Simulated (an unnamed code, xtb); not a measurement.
One start relaxed at several levels (xtb for GFN2-xTB, else the unnamed code in def2-TZVP; the unnamed code runs unrestricted): C3H9Si (intended: SMILES [CH2][SiH](C)C), bond C3-H10 stretched by 0.5 A.

```xyz
13

C     -1.6962     0.3820     0.8154
Si    -0.3839    -0.3752    -0.2387
C      1.0234    -1.0619     0.8601
C      0.4025     0.9335    -1.3864
H     -2.6905    -0.0218     0.8876
H     -1.5229     1.2476     1.4313
H     -0.9497    -1.4675    -1.0472
H      1.8265    -1.4722     0.2554
H      0.6601    -1.8506     1.5109
H      1.6387     0.0764     1.7779
H     -0.2808     1.2229    -2.1808
H      1.3086     0.5544    -1.8487
H      0.6640     1.8325    -0.8362
```
Charge 0, spin multiplicity 2.

Saddle points are followed down their imaginary modes. Bonds are judged by distance (1.2 times the sum of covalent radii, 1.32 for bridging hydrogen, 1.5 where pieces are held stiffly; atoms across a flat four-ring of two O, N, S or halogen bridges, and doubly bridged s-block atoms, are not joined).

The multiplicity alone is fixed; the levels may sit in different spatial states.

```json
[
 {"level": "GFN2-xTB", "first stationary point": "minimum", "lowering from it (kcal/mol)": "0.0", "final structure": "same bonds", "point group": "Cs", "C–Si bonds (Å)": "1.848 to 1.905", "C–H bonds (Å)": "1.076 to 1.086", "Si–H bonds (Å)": "1.480", "lowest mode (cm⁻¹)": "60", "rough cost (core-s, shared machine)": "-"},
 {"level": "PBE", "first stationary point": "first-order saddle, 54i cm⁻¹", "lowering from it (kcal/mol)": "0.2", "final structure": "same bonds", "point group": "C1", "C–Si bonds (Å)": "1.852 to 1.888", "C–H bonds (Å)": "1.094 to 1.100", "Si–H bonds (Å)": "1.508", "lowest mode (cm⁻¹)": "47", "rough cost (core-s, shared machine)": "1000"},
 {"level": "PBE0", "first stationary point": "very flat minimum (lowest mode 18 cm⁻¹; its symmetry is not resolved)", "lowering from it (kcal/mol)": "0.0", "final structure": "same bonds", "point group": "C1", "C–Si bonds (Å)": "1.847 to 1.877", "C–H bonds (Å)": "1.086 to 1.093", "Si–H bonds (Å)": "1.496", "lowest mode (cm⁻¹)": "18", "rough cost (core-s, shared machine)": "1000"}
]
```

GFN2-xTB: Another start of this set ends 22.9 kcal/mol lower at this level (CC(C)[SiH2]; C1).
GFN2-xTB: This xTB method has no spin polarisation; the multiplicity only sets the occupations.
PBE, PBE0: At the end point <S²> = 0.75.
